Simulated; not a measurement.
Reactions of H$_{3}$NOSi (`N[Si]O`).

Program: an electronic-structure code. Geometries: PBE0-D4/def2-TZVP. ΔE: electronic, gas phase. CCSD(T)/CBS is the MP2 limit (def2-TZVPP, def2-QZVPP) plus CCSD(T) − MP2 in def2-TZVPP, frozen cores. Small cases extrapolate CCSD(T) itself. Functionals use def2-TZVPP. For Br outer-core shells are correlated without core-valence functions, which leaves a few kJ/mol of doubt a bond. Scalar relativity is left out up to krypton. Each species was taken in one conformer, which may not be the lowest.

```
                             reaction  CCSD/CBS(def2) (kcal/mol)  revPBE-D4 (kcal/mol)  ωB97X-V (kcal/mol)
      `N[Si]O` + CH₄ → `C[Si]N` + H₂O                       32.8                  31.0                33.8
   `N[Si]O` + CH₃OH → `CO[Si]O` + NH₃                      -11.6                 -11.0               -11.8
      `N[Si]O` + H₂O → `O[Si]O` + NH₃                      -11.2                 -10.3               -11.7
     `N[Si]O` + HBr → `N[Si]Br` + H₂O                       -2.9                  -4.6                -1.6
`N[Si]O` + `CNC` → `CN(C)[Si]N` + H₂O                        7.4                   4.9                 8.2
```

Question: Give the CCSD(T)/CBS values in the same order. (Estimate.)

Answer: Computed: 32.4, -11.8, -11.0, -3.3, 6.3 kcal/mol.

Largest T1 diagnostic: 0.015, for `O[Si]O`.

Extrapolated directly: `N[Si]O` + H₂O → `O[Si]O` + NH₃.

Wall-clock times of runs on species here (2 to 13 atoms): revPBE-D4/def2-TZVPP single point (12 runs), 0.2 to 2.6 s each; PBE0-D4/def2-TZVP vibrational analysis (12 runs), 0.8 s to 3.4 min each. They ran on 2 to 4 threads of AMD EPYC 7R13 or Arm Neoverse V1 (where recorded). Some hosts were shared, so the times are rough. The program was a development build.
